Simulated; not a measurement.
System: C2H3, charge 1, multiplicity 1. 
Structure (B3LYP-D3(BJ)/def2-TZVP minimum search):
SMILES: [CH][CH+].[H]
```xyz
5

C     -0.6093    -0.0715    -0.0082
C      0.6086    -0.0774     0.0055
H     -1.6878    -0.0752    -0.0204
H      1.6870    -0.0915     0.0174
H      0.0049     1.0601     0.0193
```
Charge +1, spin multiplicity 1.

PBE beside other levels, property by property. Cores are frozen in the correlated levels unless marked. Open shells are spin-unrestricted. Spin-orbit coupling is left out. Non-relativistic. CBS(X,Y): correlation extrapolated as X^-3; Hartree-Fock from the larger set. [CCSD(T)-MP2]/basis is that difference in the basis named. Vertical energies are electronic, to the SCF solution reached for that spin. Anions need diffuse functions, of which def2-TZVPD holds fewer than the aug- sets. The coupled-cluster column is a level with limits of its own: (a) RI-MP2/CBS(aug-cc-pVTZ,aug-cc-pVQZ)+[CCSD(T)-MP2]/aug-cc-pVTZ; (b) CCSD(T)/CBS(def2-TZVPPD,def2-QZVPPD).

| property | PBE/def2-TZVPD | SVWN5/def2-TZVPD | PBE0/def2-TZVPD | wB97X-V/def2-TZVPD | coupled cluster |
|---|---|---|---|---|---|
| vertical ionisation energy to the doublet (eV) | 20.62 | 20.92 | 20.49 | 20.51 | 20.73 (b) |
| vertical electron affinity to the doublet (eV) | 5.54 | 5.65 | 5.47 | 5.26 | 5.26 (a) |
| vertical triplet-singlet gap (eV) | 6.07 | 6.28 | 5.95 | 6.20 | 6.42 (a) |

As the rows show:
- vertical ionisation energy to the doublet: PBE lies 0.11 eV below coupled cluster.
- vertical electron affinity to the doublet: PBE lies 0.28 eV above coupled cluster.
- vertical triplet-singlet gap: PBE lies 0.35 eV below coupled cluster.
